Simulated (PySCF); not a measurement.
# Calibrating a computed gas-phase acidity (ΔG)

Level of theory: ωB97X-D3(BJ)/ma-def2-TZVP single points in PySCF, grid level 2; every species was optimised with PBE0-D3(BJ)/ma-def2-SVP. The prefix ma- adds one diffuse s and one diffuse p function on all atoms but H. Zero-point and thermal terms (298.15 K, 1 bar) come from unscaled PBE0-D3(BJ)/ma-def2-SVP harmonic frequencies, with soft modes damped to free rotors in the entropy.

```tsv
molecule	computed / kJ/mol	measured / kJ/mol
`O=S(=O)(O)C(F)(F)F` (CHF3O3S)	1231	1252
`CS(=O)(=O)C(F)(F)F` (C2H3F3O2S)	1434	1422
`OCC(F)F` (C2H4F2O)	1506	1503
1,3-difluorobenzene, `Fc1cccc(F)c1` (C6H4F2)	1553	1538
`C=CF` (C2H3F)	1609	?
ethylene, `C=C` (C2H4)	1682	1669
```

Task: Fit a straight line to the complete rows and predict the measured value of vinyl fluoride, `C=CF` (C2H3F).

Result: measured = 108.4 + 0.9238·computed (5 points, rms 7 kJ/mol, correlation 0.999). At 1609 this gives 1595 kJ/mol; the measured value is 1586 kJ/mol, so the fit is off by 9.

Measured values: NIST Chemistry WebBook, evaluated or the median of agreeing entries.

(vinyl fluoride) Hardware: 1 thread of Arm Neoverse V1, shared with other jobs. Command: `OMP_NUM_THREADS=1 python redox_run.py task.json out`. Structures, frequencies and single points: 75 s.
